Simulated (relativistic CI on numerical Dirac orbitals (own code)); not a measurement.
Radial parameters of Mt104+

Calculated at this level of theory: Dirac-Coulomb-Breit CI, KLI orbitals optimised for each configuration, model QED, unscaled Slater integrals (own radial code, finite nucleus).

Slater integrals F^k, G^k are unscaled and averaged over j, outside the closed core 1s2; ζ comes from projecting the Hamiltonian with its Breit term on Σ l·s of the shell.

- 2s2 2p: ζ(2p) = 5.2997e+07 cm⁻¹; <r>(2p) = 0.04005, <r^2>(2p) = 0.002019 (bohr units).
- 2s 2p2: F^2(2p,2p) = 2.2203e+06, G^1(2s,2p) = 2.5562e+06, ζ(2p) = 5.2999e+07 cm⁻¹; <r>(2s) = 0.04124, <r^2>(2s) = 0.002087, <r>(2p) = 0.04006, <r^2>(2p) = 0.002019 (bohr units).
- 2p3: F^2(2p,2p) = 2.219e+06, ζ(2p) = 5.3002e+07 cm⁻¹; <r>(2p) = 0.04008, <r^2>(2p) = 0.002022 (bohr units).

Averages of the first 10 configurations, taken without configuration mixing, which lowers the lowest level and can move excited configurations by several eV; other configurations of the list can lie among them:

```
Configuration  Parity  States  Average energy above the lowest level (eV)
       2s2 2p     odd       6                                      6568.8
       2s 2p2    even      30                                     13574.9
          2p3     odd      20                                     20692.2
       2s2 3s    even       2                                     28611.0
       2s2 3p     odd       6                                     30706.3
       2s2 3d    even      10                                     32126.1
       2p2 3s    even      30                                     42661.0
       2p2 3p     odd      90                                     44727.7
     2s 2p 3s     odd      24                                     35580.2
       2p2 3d    even     150                                     46151.8
```

Time and hardware: the calculation behind this took 0.64 s of wall time on one thread (processor not recorded).
